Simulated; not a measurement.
A set of 12 reactions (ligand exchange), with CCSD(T)/CBS values in kJ/mol:

```csv
reaction,ΔE
`[F][Zr]([F])([SH])[SH]` + H₂S → `[F][Zr]([SH])([SH])[SH]` + H–F,73.4
`[NH2][Na]` + H–F → `[F][Na]` + NH₃,-144.8
`[CH3][Al]([NH2])[OH]` + `O=C/C=C\O` → `[CH3][Al-]1([OH])[O]C=CC=[O+]1` + NH₃,-164.4
`CB(F)F` + `C=N` → `C=NB(C)F` + H–F,77.5
`[NH2][Na]` + HCl → `[Na][Cl]` + NH₃,-222.2
`CC[SiH]1[AlH][SiH2]1` + H–F → `F[SiH]1[AlH][SiH2]1` + `CC`,-134.5
`C[CH](O)[GaH2]` + `PS` → `S[PH][GaH2]` + `CCO`,-92.8
`C[SiH](N)CS` + H₂S → `C[SiH](N)S` + CH₃SH,-62.7
`[SiH3]C#C[O][GeH3]` + `NCS` → `NC[S][GeH3]` + `OC#C[SiH3]`,-13.5
`[SiH3]CN[SiH2]Cl` + `[OH][Sc]([OH])[OH]` → `[OH][Sc]([OH])[O][SiH3]` + `CN[SiH2]Cl`,-130.6
`[SiH3]CCBr` + NH₃ → `N[SiH3]` + `CCBr`,-49.2
`[CH3][GeH]([F])[N]=C=O` + H₂Se → `[CH3][GeH]([F])[SeH]` + `N=C=O`,-6.7
```

Calculated with an electronic-structure code (gas phase, PBE0-D4/def2-TZVP geometries, no zero-point term in ΔE). CBS: MP2 limit from def2 TZ/QZ plus the TZ coupled-cluster correction, frozen cores. This one scheme is used for every species. DFT in def2-TZVPP. B3LYP here is the variant with VWN-RPA as its local correlation; programs differ in this. Elements past krypton have def2 core potentials. For Br, Ga, Ge, Na, Sc, Se, Zr outer-core shells are correlated without core-valence functions, which leaves a few kJ/mol of doubt a bond. Scalar relativity is left out up to krypton. One conformer a species, not always the lowest. Close contacts that the SMILES don't draw, and that count in the energies: H···Al 1.93 Å in `F[SiH]1[AlH][SiH2]1`; Ga···O 2.32 Å in `C[CH](O)[GaH2]`; Ga···S 2.53 Å in `S[PH][GaH2]`.

(1) Give the mean, mean absolute and largest difference (level minus CCSD(T)/CBS, kJ/mol) for: PBE0-D4, B3LYP-D4, B2PLYP, PBE, PBE0, B3LYP, HF/def2-TZVPP, MP2/def2-TZVPP, CCSD(T)/def2-TZVPP, HF/def2-QZVPP, MP2/def2-QZVPP, HF/CBS(def2), MP2/CBS(def2), CCSD/CBS(def2). (Best estimate.)

The largest T1 diagnostic in the set is 0.018, for `[F][Zr]([SH])([SH])[SH]` (customary mark 0.02).

CCSD(T)/CBS is a level of theory with its own doubt, and the functionals carry their triple-zeta basis error, so these figures describe this set and don't rank the functionals.

## Answers

(1) The program gave:
```json
{"level": "PBE0-D4", "mean": "-1.4", "mean absolute": "5.1", "largest": "10.8"}
{"level": "B3LYP-D4", "mean": "-0.4", "mean absolute": "3.8", "largest": "11.0"}
{"level": "B2PLYP", "mean": "-0.1", "mean absolute": "5.3", "largest": "11.7"}
{"level": "PBE", "mean": "1.7", "mean absolute": "8.0", "largest": "21.8"}
{"level": "PBE0", "mean": "-1.3", "mean absolute": "5.3", "largest": "8.7"}
{"level": "B3LYP", "mean": "-0.1", "mean absolute": "7.5", "largest": "19.7"}
{"level": "HF/def2-TZVPP", "mean": "-4.4", "mean absolute": "18.9", "largest": "-35.6"}
{"level": "MP2/def2-TZVPP", "mean": "0.2", "mean absolute": "1.9", "largest": "-6.7"}
{"level": "CCSD(T)/def2-TZVPP", "mean": "1.9", "mean absolute": "2.0", "largest": "5.7"}
{"level": "HF/def2-QZVPP", "mean": "-4.4", "mean absolute": "19.9", "largest": "-34.5"}
{"level": "MP2/def2-QZVPP", "mean": "-0.9", "mean absolute": "1.8", "largest": "-7.5"}
{"level": "HF/CBS(def2)", "mean": "-4.3", "mean absolute": "20.0", "largest": "-34.3"}
{"level": "MP2/CBS(def2)", "mean": "-1.8", "mean absolute": "2.4", "largest": "-9.2"}
{"level": "CCSD/CBS(def2)", "mean": "-0.4", "mean absolute": "2.7", "largest": "5.7"}
```

Wall-clock times of runs on species here (2 to 15 atoms): PBE0-D4/def2-TZVPP single point (40 runs), 0.15 to 13 s each on 2 to 4 threads, plus one NVIDIA H100 GPU for one of the runs; B3LYP-D4/def2-TZVPP single point (40 runs), 0.25 to 16 s each on 2 to 4 threads, plus one NVIDIA H100 GPU for one of the runs; CCSD(T)/def2-QZVPP single point (14 runs), 0.75 s to 4.8 min each on 2 to 4 threads; PBE0-D4/def2-TZVP relaxation (40 runs), 0.6 s to 2.7 min each on 2 to 4 threads, plus one NVIDIA H100 GPU for 2 of the runs; CCSD(T)/def2-TZVPP single point (40 runs), 0.25 s to 15 min each on 2 to 4 threads, plus one NVIDIA H100 GPU for 2 of the runs; PBE0-D4/def2-TZVP vibrational analysis (36 runs), 1.2 s to 6 min each on 2 to 4 threads, plus one NVIDIA H100 GPU for 2 of the runs. They ran on various AMD EPYC, Arm Neoverse and Intel Xeon processors (where recorded). Some hosts and some GPUs were shared, and the program was a development build.
